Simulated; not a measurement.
`[SnH3][CH2]C1=CC1` + `N=C=O` → `O=C=[N][SnH3]` + `CC1=CC1`  (ligand exchange at the Sn–C bond)

Isolated molecules relaxed with PBE0-D4/def2-TZVP; ΔE leaves out vibrations. CCSD(T)/CBS is the MP2 limit (def2-TZVPP, def2-QZVPP) plus CCSD(T) − MP2 in def2-TZVPP, frozen cores. This one scheme is used for every species. DFT in def2-TZVPP. Elements past krypton have def2 core potentials. For Sn outer-core shells are correlated without core-valence functions, which leaves a few kJ/mol of doubt a bond. One conformer a species, not always the lowest.

```
        level  ΔE (eV)
          PBE    -0.55
HF/def2-QZVPP    -0.96
```

(1) What does CCSD(T)/CBS give? (An estimate is asked.)

Largest T1 diagnostic among the species: 0.018.

## Answers

(1) Computed: -0.62 eV. The listed levels differ from it by 0.07, -0.34 eV.

From PBE to PBE0 (25 % exact exchange), in def2-TZVPP and without D4, ΔE moves by −0.07 eV. The D4 term adds +0.06 eV with B3LYP and +0.04 eV with PBE0; it sums over pairs of atoms, weighted by their polarisabilities, and B3LYP, whose exchange is more repulsive, gets the larger term. In def2-TZVPP, CCSD(T) changes the Hartree–Fock value by +0.32 eV (the triples alone add +0.04 eV) and MP2 changes it by +0.34 eV.

B3LYP here is the variant with VWN-RPA as its local correlation; programs differ in this.

CCSD(T)/CBS has its own doubt, a few kJ/mol and more with outer-core shells, so smaller differences from it don't rank the levels.

Wall times of runs on species here (4 to 13 atoms): PBE0-D4/def2-TZVPP single point (4 runs), 1.1 to 1.9 s each on 2 to 4 threads, plus one NVIDIA H100 GPU for one of the runs; PBE0-D4/def2-TZVP vibrational analysis (3 runs), 16 to 58 s each on 2 to 4 threads. They ran on AMD EPYC 7R13 or Arm Neoverse V2 (where recorded). Some hosts and some GPUs were shared, so the times are rough. The program was a development build.
